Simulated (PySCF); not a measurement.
Telling isomers of C6H9FO apart by NMR

- GFN2-xTB geometry
- σ from GIAO-PBE0/pcSseg-1
- program: PySCF 2.14
- one computed conformer, non-relativistic, isolated molecule, equivalent nuclei averaged

Referencing at the same level of theory: 1H, 13C against TMS. Splittings of carbon signals by F and P are missing where no couplings were computed. Where no couplings were computed, multiplicities follow the n + 1 count of equivalent neighbours, and m marks all less simple cases (inequivalent or close neighbours, rings, F or P nearby). Shifts are as computed. Against solution values, carbons near 30 ppm lie about +3 ppm off and those near 130 ppm about +5 ppm. Of 1211 compounds with measured shifts, 218 miss one by over three times the rms of a fit or turn the order of signals round; such compounds aren't used in these exercises. OH and NH positions are gas-phase values without hydrogen bonding to other molecules.

(1) Tabulate the signals of `CC(C)=C(C)C(=O)F`, `O[C@@H]1C[C@@H]2C[C@H]1[C@@H]2F` and their relative energies.

(2) What is the quickest way to tell CC(C)=C(C)C(=O)F from O[C@@H]1C[C@@H]2C[C@H]1[C@@H]2F?

## Answers

(1) 
```tsv
SMILES	carbon types	δC	δH	E rel. (kcal/mol)
CC(C)=C(C)C(=O)F	3×C 3×CH3	177.6, 165.3, 122.8, 30.8, 29.4, 16.5	2.64 (s, 3H), 2.17 (s, 3H), 1.98 (s, 3H)	0.0
O[C@@H]1C[C@@H]2C[C@H]1[C@@H]2F	4×CH 2×CH2	92.5, 73.3, 52.9, 44.2, 35.4, 22.4	4.79 (m, 1H), 4.53 (m, 1H), 2.47 (m, 1H), 2.41 (m, 1H), 2.28 (m, 1H), 1.63 (m, 1H), 1.56 (m, 1H), 0.74 (m, 1H), 0.21 (br s, 1H)	22.8
```

Energies are electronic energies at PBE0/pcSseg-1 on these geometries, without zero-point or thermal terms, each for the one conformer computed, which needn't be the lowest.

(2) Both give the same number of carbon signals, but DEPT or the intensities differ. The first has a β carbon of a C=C–C=O unit (C) at 177.6 ppm, the second an sp3 CH bonded to F at 92.5 ppm. In the proton spectra the most deshielded non-exchanging signals are 2.64 (s, 3H) and 4.79 (m, 1H).

Run times: of two timed runs behind this (PBE0/pcSseg-1 NMR shielding; inputs of 17 atoms), the shorter needed 25 s of wall time and the longer 43 s, on one thread of Arm Neoverse N1 or Arm Neoverse V1. The hosts were shared with other jobs.
